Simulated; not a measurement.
Input:

```yaml
crystal:
  periodic: [false, false, false]
  atoms:
    - { symbol: Al, position_ang: [-0.651128, 0.402836, -0.437532] }
    - { symbol: F, position_ang: [-0.381683, -2.335154, 0.927145] }
    - { symbol: F, position_ang: [-0.928505, 0.407683, -2.06526] }
    - { symbol: F, position_ang: [-1.874279, 0.671672, 0.63417] }
    - { symbol: H, position_ang: [0.26315, -1.895925, 1.401461] }
    - { symbol: O, position_ang: [0.996354, -0.161889, 0.138428] }
    - { symbol: O, position_ang: [0.955057, 1.365916, 0.045152] }
    - { symbol: H, position_ang: [1.621136, 1.544762, -0.643562] }
basis:
  gaussian: { orbitals: def2-SVP }
hamiltonian:
  xc: r2scan
relax:
  f_tol: 0.03
  max_steps: 50
```

Command:

```bash
$ dft run input.yaml --threads 2 --pin off --max-ram 3072MiB --backend cpu --events-out ev --progress --plain --runs-dir out
```

Hardware: 2 threads of Arm Neoverse V1, with other jobs on the host.

Roughly how long does this run take, and how much memory?

39 s, with a peak of 0.16 GiB, for 11 ionic steps.
